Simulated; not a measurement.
Results of a calculation; reference values are marked as such.
All-electron atom: Ho+ in [Xe] 4f10 5d1 6s1 (not the ground configuration).

Level of theory: scalar-relativistic Kohn-Sham, PBEsol, spin-polarised, spherical densities, finite nucleus; open shells are filled with parallel spins first (spin-orbit coupling, left out, can overturn this in heavy ions); Fermi nuclear charge, rms radius 5.2022 fm (a radial shooting solver on a logarithmic mesh with Libxc functionals).

Energy parts (hartree):
total: -12610.7860
kinetic: 13634.8714
electron-nucleus: -30876.3897
Hartree: 4896.4916
exchange-correlation: -265.7593

Orbitals (lengths in bohr, moments of r in powers of bohr; r(90%) holds 90 % of the orbital's charge):
orbital  occ.  eigenvalue (hartree)      <r^4>      <r^2>  r(90%)
1s up       1             -2038.781  9.264e-07  0.0005886  0.0376
1s down     1             -2038.781  9.264e-07  0.0005886  0.0376
2s up       1             -341.4533  0.0001448   0.009175   0.136
2s down     1             -341.4500  0.0001448   0.009175   0.136
2p up       3             -302.6298  0.0001096   0.007444   0.127
2p down     3             -302.6273  0.0001096   0.007443   0.127
3s up       1             -76.68840   0.005511    0.06046   0.337
3s down     1             -76.62416   0.005500    0.06041   0.337
3p up       3             -64.82134   0.005807    0.06079   0.343
3p down     3             -64.75729   0.005793    0.06072   0.342
3d up       5             -49.73582   0.004576    0.05079   0.324
3d down     5             -49.68615   0.004559    0.05071   0.323
4s up       1             -15.59732     0.1339     0.3035   0.745
4s down     1             -15.46220     0.1340     0.3036   0.745
4p up       3             -11.68518     0.1764     0.3434   0.799
4p down     3             -11.55203     0.1768     0.3436   0.799
4d up       5              -6.39753     0.2737     0.4099   0.893
4d down     5              -6.26645     0.2757     0.4110   0.894
4f up       7              -0.63134      1.937     0.8177    1.35
4f down     3              -0.51097      2.245     0.8627    1.39
5s up       1              -2.26818      4.694      1.775    1.81
5s down     1              -2.19227      4.787      1.793    1.82
5p up       3              -1.33494      9.740      2.490    2.18
5p down     3              -1.26956      9.877      2.511    2.18
5d up       1              -0.32355      104.8      7.426    3.96
5d down     0              -0.26440      106.6      7.434    3.95
6s up       1              -0.37679      266.0      13.35    4.99
6s down     0              -0.31356      281.0      13.63    5.04

The highest occupied level is 5d up at -8.804 eV. The spin density at the nucleus is 43.37 e/bohr^3 (1s 0.16, 2s -1.02, 3s -12.01, 4s 2.89, 5s 7.91, 6s 45.45). The electron density at the nucleus is 8.462e+05 e/bohr^3 (large components only).

Time and hardware: the run behind this took 0.33 s of wall time on one thread (processor not recorded).
